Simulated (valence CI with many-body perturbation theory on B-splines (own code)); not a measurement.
# Questions on At LIII

Computed by relativistic CI+MBPT: five valence electrons over a frozen Dirac-Fock core [Ar] 3d10, a basis of 11 s, 11 p, 10 d, 8 f, 5 g, 2 h functions for each j, with the one-electron correlation potential Σ1, the two-electron term Σ2, the three-electron term Σ3, Breit, model QED; selected CI, second order for the rest, scaled by the run's own slope (own B-spline code, finite nucleus).

No measured spectrum was set against this ion. As an estimate, large intervals hold to a few tenths of a per cent, small ones and those within an open d or f shell to about a per cent. Among the levels kept, up to 2100 cm⁻¹ of a level comes from second order outside the variational space, and about a tenth of that is noise between levels of different J, which matters for small intervals.

Levels are named by their leading jj configuration (3d3/2^4 stands for four electrons in 3d with j = 3/2), which in mixed levels can hold well under half, so a name can repeat and another be missing.

Rates and lifetimes use the calculated energies. Strong lines usually hold to 10 to 20 %, long lifetimes can be off by a factor of two.

Task: What is the ground level?

Result: (4s^2 4p1/2^2 4p3/2) J=3/2, composition 48 % 4s²4p³ ²P° + 27 % 4s²4p³ ²D° + 24 % 4s²4p³ ⁴S°, g = 1.346.

Task: How well does LS coupling describe the low levels?

Result: Among the lowest 20 levels the leading LS term, summed over configurations, holds 55 % on average. For single configurations the figures are 54 % in LS and 97 % in jj coupling. Terms mix most in the J = 5/2 level at 1971.3 × 10³ cm⁻¹, where the leading one holds 33 %.

Task: Where does the other parity begin?

Result: At (4s^2 4p1/2^2 4d3/2) J=3/2, 1564.2 × 10³ cm⁻¹.

Task: Name the longest-lived excited levels whose lifetime is computed, and their main decay.

Result: (4s^2 4p1/2 4p3/2 4d5/2) J=9/2 at 3514.6 × 10³ cm⁻¹ lives 388 ns, mostly by E2 to (4s^2 4p1/2^2 4d5/2) J=5/2; (4s^2 4p1/2 4p3/2^2) J=5/2 at 1613.7 × 10³ cm⁻¹ lives 60.5 ns, mostly by M1 to (4s^2 4p1/2^2 4p3/2) J=3/2; (4s^2 4p1/2 4p3/2^2) J=1/2 at 1681.7 × 10³ cm⁻¹ lives 22.9 ns, mostly by M1 to (4s^2 4p1/2^2 4p3/2) J=3/2.

Task: What is the ionisation energy?

Result: 3044.7 eV; NIST lists 3042 ± 4 eV (theoretical).

Cost: the calculation behind this needed 4.1 min of wall time on one thread of Intel Xeon 6975P-C (Granite Rapids). The host was shared with other jobs, which can slow a run.
